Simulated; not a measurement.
The numbers below are computed, except where a source is named.
Q: Coulomb parameter of the 4f shell of the dysprosium ion Dy+ in the model configuration [Xe] 4f8.5 5d1.5 6s1, as a second difference U = [E(n + 0.5) + E(n - 0.5) - 2 E(n)] / (0.5)^2 with all orbitals relaxed. "Bare": the charge of the atom changes with n. "Screened": the 5d shell takes up the change at fixed total charge, which measures U(4f,4f) + U(5d,5d) - 2 U(4f,5d). Code: a radial shooting solver on a logarithmic mesh with Libxc functionals. Model: scalar-relativistic Kohn-Sham, PBE, spin-unpolarised, spherical densities, finite nucleus; Fermi nuclear charge, rms radius 5.2218 fm. Estimate both.

A: U(bare) = 16.272 eV, U(screened by 5d) = 5.560 eV, against the Slater integral F0(4f,4f) = 31.981 eV with frozen orbitals.

Timing: 5 timed runs behind this took 0.16 to 0.17 s of wall time each (median 0.16 s), on one thread (processor not recorded).
